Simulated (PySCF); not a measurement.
C$_{2}$H$_{3}$S (SMILES [CH]1CS1), doublet, geometry from GFN2-xTB. Base run: SVWN5/cc-pVTZ run with PySCF.

The PySCF input:
```python
from pyscf import gto, scf, dft

mol = gto.M(
    atom='''
C     0.052941   -0.723578   -0.775682
S    -0.048996   -0.074574    0.808611
C    -0.035316    0.729533   -0.834819
H     0.835951   -1.371669   -1.116288
H     0.827210    1.351631   -1.060041
H    -0.984976    1.177494   -1.098431
''',
    basis='cc-pvtz',
    charge=0,
    spin=1,
    verbose=4,
)

mf = dft.UKS(mol)
mf.xc = 'lda,vwn'
mf.kernel()
mf.analyze()
```

Variants of this job, named by their change:

```tsv
change	ΔE vs base (mEh)	fitting functions	dipole (D)
base	0.000	-	1.28
auxbasis = def2-universal-jfit	-0.141	182	1.28
auxbasis = def2-universal-jkfit	-0.056	332	1.28
auxbasis = even-tempered beta=2.0	-0.007	637	1.28
auxbasis = def2-svp-ri	-648.0	200	1.26
auxbasis = def2-tzvp-ri	-14.922	310	1.28
auxbasis = cc-pvtz-jkfit	-0.031	369	1.28
auxbasis = default (with mf = mf.density_fit())	-0.031	369	1.28
auxbasis = cc-pvtz-ri	-14.012	374	1.28
auxbasis = cc-pvqz-jkfit	-0.010	513	1.28
```

A fitting set is made for a task (jfit for Coulomb, jkfit for Coulomb and exchange, ri for correlation) and for a family of orbital bases.

Open shells are given as the SCF converged; they aren't shown to be the lowest states, and a large step between rows can be another state.
